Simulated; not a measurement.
Abridged output of a molecular run:

```
Functional definition: HF
1888 factors; integrals over basis functions are off by at most 9.2e-4 eV
mean field evaluation 1: about -62043.1180 eV, gradient 5.5e1 eV
mean field evaluation 2: about -62043.4177 eV, gradient 5.5e1 eV
mean field evaluation 4: about -62049.9492 eV, gradient 6.1e0 eV
mean field evaluation 8: about -62050.0961 eV, gradient 1.1e0 eV
mean field evaluation 16: about -62050.1043 eV, gradient 2.3e-6 eV
mean field -62050.10426815 eV, -2280.2992727834 hartree, gradient 2.5e-6 eV, S^2 0.000000; 0 other end points of the search recorded, 0 dependent functions left out
22 core orbitals not correlated: weight in the atoms' cores, before any rotation towards them, 1.000 or more for the frozen orbitals, at most 0.000 for the correlated occupied ones
reference -62050.10426815 eV, -2280.2992727834 hartree; 23, 23 occupied and 263, 263 virtual orbitals, 1888 factors
second order -38.46514517 eV of doubles, -0.00000000 eV of singles
cycle   1  -37.55389839 eV  change    9.1e-1 eV  update   3.1e-1
cycle   2  -39.10856740 eV  change    -1.6e0 eV  update   2.5e-1
cycle   3  -39.52518296 eV  change   -4.2e-1 eV  update   6.8e-2
cycle   4  -39.54099583 eV  change   -1.6e-2 eV  update   2.7e-2
cycle   5  -39.51734954 eV  change    2.4e-2 eV  update   1.2e-2
cycle   6  -39.50845351 eV  change    8.9e-3 eV  update   5.2e-3
cycle   7  -39.50947499 eV  change   -1.0e-3 eV  update   3.0e-3
cycle   8  -39.50975281 eV  change   -2.8e-4 eV  update   1.5e-3
cycle   9  -39.51010034 eV  change   -3.5e-4 eV  update   7.7e-4
cycle  10  -39.51116000 eV  change   -1.1e-3 eV  update   3.4e-4
cycle  11  -39.51081925 eV  change    3.4e-4 eV  update   2.1e-4
cycle  12  -39.51043458 eV  change    3.8e-4 eV  update   9.9e-5
cycle  13  -39.51060795 eV  change   -1.7e-4 eV  update   5.1e-5
cycle  14  -39.51046552 eV  change    1.4e-4 eV  update   3.0e-5
cycle  15  -39.51047233 eV  change   -6.8e-6 eV  update   1.1e-5
perturbative correction -2.24577687 eV, -0.0825307779 hartree
Total energy: -62091.86051736 eV, -2281.8337866383 hartree
```

Its atoms:

```xyz
10

C     0.137   -1.437    1.389
O     0.024   -0.453    0.406
Ti   -0.230    0.595   -0.936
S     0.781    2.529   -0.299
Cl    0.715   -0.206   -2.750
Cl   -2.374    0.925   -1.286
H     0.694   -2.289    0.991
H     0.668   -1.026    2.250
H    -0.859   -1.762    1.698
H     0.445    3.123   -1.463
```

Q: Which basis set was used?
A. def2-SVPD
B. def2-TZVPP
C. cc-pV(D+d)Z
D. def2-QZVPP

A: B. It gives 308 functions.

Q: Write the keys of the input that set method, charge and spin (a neutral closed shell needs none for the last two).

A: 
```yaml
correlation: {method: ccsd_t}
```

Wall-clock time of a run on this molecule (10 atoms): CCSD(T)/def2-TZVPP single point, 17 s. It ran on one NVIDIA H100 GPU, with 2 threads of AMD EPYC 7R13. The host and GPU were shared, and the program was a development build.
